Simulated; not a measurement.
Results at the PBE0-D4/def2-TZVP geometry: HOMO–LUMO gap (ωB97M-V/def2-TZVPP) 10.10 eV; size of the dipole moment (ωB97M-V/def2-TZVPP) 2.46 D; size of the dipole moment (PBE/def2-TZVPP) 2.39 D.

Each molecule was computed in one conformer, which needn't be the lowest.

**Question.** Which molecule gave them?
A. `CC(C)[NH][InH][Cl]`
B. `[NH2][In]([F])[SH]`
C. `C[O][InH][O]C`
D. `[NH2][In]([F])[F]`

**Answer.** B. The others give `C[O][InH][O]C`: 9.91, 1.91, 1.60; `[NH2][In]([F])[F]`: 10.43, 3.78, 3.76; `CC(C)[NH][InH][Cl]`: 9.38, 3.41, 3.47.

Wall times of runs on species here: PBE0-D4/def2-TZVP vibrational analysis (2 runs), 66 s to 3.9 min each. They ran on 2 to 4 threads of Arm Neoverse V1 (where recorded). Some shared hosts; development build.
